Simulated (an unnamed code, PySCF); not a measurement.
System: C$_{2}$H$_{8}$AlO, net charge 1, singlet state. It need not be the lowest isomer of its formula. 
Structure (B3LYP-D3(BJ)/def2-TZVP (unnamed code) minimum search):
```xyz
12

Al     0.1606    -0.1339     0.1269
C      1.8146    -0.0362    -0.8418
H      2.5923    -0.6130    -0.3378
H      2.1717     0.9939    -0.9271
H      1.7129    -0.4355    -1.8548
C     -0.7973    -0.8120     1.6455
H     -1.6451    -1.4330     1.3432
H     -1.1863    -0.0035     2.2708
H     -0.1462    -1.4264     2.2702
O     -1.0957     0.9135    -0.8657
H     -0.9008     1.3861    -1.6903
H     -2.0241     1.0524    -0.6205
```
Charge +1, spin multiplicity 1.

Total electronic energies in hartree. Cores are frozen in the correlated levels unless marked. Spin-orbit coupling is left out. Non-relativistic unless marked X2C. CBS(X,Y): correlation extrapolated as X^-3; Hartree-Fock from the larger set. The bracket is a focal-point correction in the basis named.

```tsv
level	program	energy (Eh)
HF/aug-cc-pV(D+d)Z	unnamed code	-397.02188
HF/cc-pV(T+d)Z	unnamed code	-397.07238
HF/def2-TZVPD	PySCF	-397.06964
B3LYP/def2-TZVPD	unnamed code	-398.58534
PBE0-D4/def2-TZVPD	unnamed code + dftd4	-398.26096
r2SCAN0-D4/def2-TZVPD	unnamed code + dftd4	-398.41727
HSE06-D4/def2-TZVPD	unnamed code + dftd4	-398.24587
LC-wPBE-D4/def2-TZVPD	unnamed code + dftd4	-398.38807
MP2/6-31G*	unnamed code	-397.46547
RI-MP2/CBS(cc-pV(T+d)Z,cc-pV(Q+d)Z)	unnamed code	-397.8446
CCSD/6-31G	unnamed code	-397.29632
CCSD/6-31G*	unnamed code	-397.50976
X2C-CCSD(T)/cc-pVTZ-DK	unnamed code	-398.32939
RI-MP2/CBS(cc-pV(T+d)Z,cc-pV(Q+d)Z)+[CCSD(T)-MP2]/cc-pV(D+d)Z	unnamed code	-397.9068
RI-MP2/CBS(cc-pV(T+d)Z,cc-pV(Q+d)Z)+[CCSD(T)-MP2]/cc-pV(T+d)Z	unnamed code	-397.9090
```

Totals of different functionals don't rank their quality; only differences between species are comparable.
